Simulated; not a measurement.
Two isomers of C2H5BOSe: A = `CBOC=[Se]`, B = `CB(O)C=[Se]`.

Computed with an electronic-structure code on PBE0-D4/def2-TZVP structures; ΔE is electronic, products minus reactants. CBS: MP2 limit from def2 TZ/QZ plus the TZ coupled-cluster correction, frozen cores. DFT in def2-TZVPP. B3LYP here is the variant with VWN-RPA as its local correlation; programs differ in this. For Se outer-core shells are correlated without core-valence functions, which leaves a few kJ/mol of doubt a bond. Scalar relativity is left out up to krypton. One conformer a species, not always the lowest.

A:

```xyz
10

C    -1.1803    0.5743    0.3766
B     0.3467    0.6888    0.6179
O     1.2737   -0.2627    0.2320
C     1.2092   -1.1995   -0.6993
Se    0.4834   -1.0671   -2.2943
H    -1.4652    1.3187   -0.3776
H    -1.5263   -0.3965    0.0214
H    -1.7211    0.8515    1.2867
H     0.8416    1.5923    1.2254
H     1.7384   -2.0997   -0.3890
```

B:

Z-matrix (Å, degrees):
```
C
B 1 1.561
H 1 1.096 2 110.6
H 1 1.090 2 113.0 3 -122.1
H 1 1.096 2 110.3 3 116.3
O 2 1.347 1 120.9 3 123.7
C 2 1.591 1 121.1 3 -56.5
H 6 0.973 2 110.5 1 179.8
Se 7 1.757 2 122.1 1 180.0
H 7 1.090 2 120.6 1 0.0
```

(1) Which is lower in electronic energy at CCSD(T)/CBS, and by how much? (An estimate is asked.)

(2) Give E(B) − E(A) in kcal/mol with CCSD(T)/def2-TZVPP, ωB97M-V, CCSD/def2-TZVPP, B2PLYP, B3LYP, r2SCAN-D4, MP2/def2-TZVPP. (An estimate is asked.)

Largest T1 diagnostic: 0.017.

Answers

(1) The program gave: B, by 19.3 kcal/mol.

(2) The calculation gave: CCSD(T)/def2-TZVPP -19.4, ωB97M-V -17.4, CCSD/def2-TZVPP -19.4, B2PLYP -17.2, B3LYP -16.1, r2SCAN-D4 -15.9, MP2/def2-TZVPP -19.7. None reverses the order clearly.

In def2-TZVPP, CCSD(T) changes the Hartree–Fock value by −4.3 kcal/mol (the triples alone add −0.0 kcal/mol) and MP2 changes it by −4.6 kcal/mol.

Wall times of runs on species here (10 atoms): PBE0-D4/def2-TZVPP single point (2 runs), 2.5 to 3.2 s each; r2SCAN-D4/def2-TZVPP single point (2 runs), 4.2 to 4.6 s each; wB97M-V/def2-TZVPP single point (2 runs), 10 to 11 s each; PBE0-D4/def2-TZVP relaxation (2 runs), 23 to 34 s each; CCSD(T)/def2-TZVPP single point (2 runs), 2.2 to 2.9 min each. They ran on 4 threads of Arm Neoverse V2 or Intel Xeon Platinum 8175M. The hosts were shared with other jobs. The program was a development build.
